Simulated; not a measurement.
```yaml
crystal:
  periodic: [false, false, false]
  atoms:
    - {symbol: Cd, position_ang: [0.774743, -1.651439, 1.753200]}
    - {symbol: Cd, position_ang: [-2.248212, -1.030806, -0.126242]}
    - {symbol: Cd, position_ang: [0.893459, -1.307907, -1.882061]}
    - {symbol: Cd, position_ang: [0.497851, 3.334336, 0.217919]}
    - {symbol: Te, position_ang: [-0.438095, -3.137692, -0.248605]}
    - {symbol: Te, position_ang: [0.126454, 0.707658, 0.086205]}
    - {symbol: Br, position_ang: [0.843870, 5.722729, 0.347400]}
    - {symbol: Br, position_ang: [-4.552038, -0.210679, -0.117258]}
    - {symbol: Br, position_ang: [2.169938, -0.921986, -3.933606]}
    - {symbol: Br, position_ang: [1.932030, -1.504213, 3.903047]}
basis:
  gaussian: {orbitals: def2-TZVP}
total_charge: 1
magnetization: {spin_polarized: true, initial_magnetization: 1}
hamiltonian: {xc: pbe0, dispersion: d4}
scf: {omitted_lower_state_checks: [starts]}
output: {orbitals: {seedname: orbitals}}
```

```sh
$ dft run in.yaml --threads 6 --pin off --events-out ev --progress --plain --max-ram 7833MiB
```

(1) Does this run fit into the memory that it is given?

## Answers

(1) No. It has 452 basis functions, and the program plans for 11 GiB where 8 GiB are given.

The PBE0-D4/def2-TZVP single point behind this (10 atoms in its input) lasted 4.7 s of wall time on 6 threads of Intel Xeon at 2.7 GHz. The host was shared, and the program was a development build.
